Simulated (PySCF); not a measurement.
## Structure elucidation problem

The spectra below were simulated for a compound C3H5F3O3Si.

¹H NMR (300 MHz, computed): δ 6.78 (br s, 1H), 5.07 (m, 2H), 4.91 (s, 2H).

¹³C{¹H} NMR (computed): δ 174.0 (C), 138.8 (C), 66.3 (CH2).

[PySCF: geometry from GFN2-xTB; shielding tensors at PBE0/pcSseg-1 (GIAO); relativity neglected; fast rotation and ring inversion assumed for equivalent nuclei; no solvent; single conformer]

Scale: ¹H (σref 31.72), ¹³C (σref 186.93) against TMS (reference shieldings calculated alike).

**Question.** Propose a structure and justify it.

**Answer.** 
The formula gives 1 degree of unsaturation (no ring in the answer). 3 carbon signals for 3 carbons: no two carbons are equivalent. Carbon types of the structure: 2 × C, 1 × CH2, leaving 3 H on heteroatoms. δC 174.0: carboxylic acid carbon; it is a carbonyl in resonance with an O or N lone pair, the region of acids, esters and amides. δC 138.8: CF3 carbon; 3 electronegative neighbours deshield it. δC 66.3: sp3 CH2 bonded to O, α to a carbonyl; pulled downfield by the heteroatom. δH 6.78: hydrogen on an acid hydroxyl oxygen; labile proton, position sensitive to the medium. δH 5.07: hydrogen on a silicon bonded to C, O. δH 4.91: hydrogen on an sp3 CH2 bonded to O, α to a carbonyl; its carbon carries O, an electronegative neighbour.

Structure: SMILES O=C(O)CO[SiH2]C(F)(F)F.

The data come from this structure; uniqueness wasn't tested.

OH/NH shifts are gas-phase values; hydrogen bonding in solution moves them, usually downfield. Splittings by ¹⁹F in the carbon and heteronuclear signals aren't shown, as no couplings were computed. Shifts are as computed. Against solution values, carbons near 30 ppm lie about +3 ppm off and those near 130 ppm about +5 ppm. Of 1309 compounds with measured shifts, 239 miss one by over three times the rms of a fit or turn the order of signals round; such compounds aren't used in these exercises. Hydrogen bonding in solution deshields acid and N–H amide carbonyl carbons by as much as 10 ppm beyond these values. Multiplicities follow the n + 1 count of equivalent neighbours, as no J values were calculated; m marks all less simple cases, F and P coupling included.

Run time: the PBE0/pcSseg-1 NMR shielding run behind this (15 atoms in its input) took 54 s of wall time on one thread of Arm Neoverse V1, with a peak memory of 0.83 GiB. The host was shared with other jobs, which can slow a run.
